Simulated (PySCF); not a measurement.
Compound: C4H11NSi.
Atom-mapped SMILES: `[NH2:1][SiH2:2][CH:3]1[CH2:4][CH2:5][CH2:6]1`

Structure used (PBE0-D3(BJ)/def2-SVP), in Å, numbered top down from 1:
```xyz
17
C4H11NSi angstrom
N      2.5036    0.8554    0.5011
Si     1.3771   -0.4632    0.5881
C      0.0246   -0.2248   -0.6955
C     -1.2302   -1.1012   -0.4402
C     -1.9176    0.1277    0.1862
C     -0.8555    1.0300   -0.4713
H      3.1066    1.0389    1.2954
H      3.0065    1.0226   -0.3639
H      0.8087   -0.4339    1.9734
H      1.9608   -1.8352    0.3790
H      0.4736   -0.3225   -1.6992
H     -1.1186   -1.9981    0.1920
H     -1.7115   -1.4120   -1.3806
H     -1.8321    0.1282    1.2835
H     -2.9711    0.3076   -0.0756
H     -0.4302    1.8482    0.1313
H     -1.2089    1.4562   -1.4235
```

NICS is the negative of the GIAO shielding at a point without a nucleus: at the ring centre (0) and 1 Å above and below it (1); zz is the component along the ring normal. Level: GIAO PBE/pcSseg-1 (PySCF, non-relativistic, gas phase) on the PBE0-D3(BJ)/def2-SVP geometry, one conformer.

Ring bond lengths (Å): C3–C4 1.552, C4–C5 1.541, C5–C6 1.541, C6–C3 1.549.

**Question.** What do the NICS probes read (ppm)?

**Answer.** 
```
       ring                                            type  NICS(0)  NICS(1), two faces  NICS(1)zz, two faces  rms pucker (Å)  centre to ring atoms, mean (Å)
C3–C4–C5–C6  4-membered carbocycle; formal bonds all single     -0.3          0.2 / -0.8             4.1 / 3.4            0.11                            1.09
```

**Question.** What can be read from them?

**Answer.** 
- C3–C4–C5–C6: mean NICS(1)zz 3.7 ppm, deshielded. C3, C4, C5, C6 have four or more neighbours; no verdict on aromaticity is drawn.

**Question.** What field does 11.7 T along the ring normal induce along that normal at the second NICS(1) probe listed for ring C3–C4–C5–C6, 1 Å off the ring?

**Answer.** NICSzz × B0 = 3.4 ppm × 11.7 T = 40 μT, along the applied field.

**Question.** List the ring angles.

**Answer.** 
- C3–C4–C5–C6: C3 88.5°, C4 88.7°, C5 89.2°, C6 88.8°; sum 355.2° against 360° for a flat convex ring.

**Question.** What are the shieldings of the ring atoms and their hydrogens in the same run (means over atoms taken as equivalent)?

**Answer.** 
| atoms | environment | σ isotropic (ppm) | principal values of the symmetric part, first atom (ppm) |
| --- | --- | --- | --- |
| C3 | sp3 carbon bound to silicon | 158.7 | 141.6, 159.2, 175.2 |
| C4 (×2) | four-membered-ring carbon | 155.0 | 142.2, 153.3, 171.7 |
| C5 | four-membered-ring carbon | 156.2 | 138.6, 157.4, 172.8 |
| H11 | methine hydrogen | 29.54 | 25.5, 28.3, 34.8 |
| H12 (×2) | methylene hydrogen | 29.29 | 25.9, 27.3, 35.5 |
| H13 (×2) | methylene hydrogen | 28.85 | 26.0, 26.7, 33.9 |
| H14 | methylene hydrogen | 29.01 | 26.0, 27.6, 33.4 |
| H15 | methylene hydrogen | 29.34 | 25.9, 26.1, 36.1 |

**Question.** How do the values depend on the level or the medium?

**Answer.** 
```tsv
level	NICS(0), C3–C4–C5–C6	mean NICS(1)zz, C3–C4–C5–C6
PBE/pcSseg-1, gas	-0.3	3.7
PBE0/pcSseg-1, gas	-0.5	3.5
BLYP/pcSseg-1, gas	-0.1	3.7
BP86/pcSseg-1, gas	-0.3	3.7
HF/pcSseg-1, gas	-0.5	2.8
LDA/pcSseg-1, gas	-0.2	3.9
OPBE/pcSseg-1, gas	-0.9	3.5
PBE0/IGLO-III, gas	0.1	4.2
```

The geometry is the same throughout.

Timing: 8 timed runs behind this (inputs of 17 atoms) needed 14 to 51 s of wall time each (median 37 s), on one thread (processor not recorded). Among them: HF/pcSseg-1 NMR shielding, 14 s; PBE0/pcSseg-1 NMR shielding, 18 s; LDA/pcSseg-1 NMR shielding, 33 s; BP86/pcSseg-1 NMR shielding, 41 s; BLYP/pcSseg-1 NMR shielding, 43 s; PBE0/IGLO-III NMR shielding, 51 s. Each time covers all that its run computed.
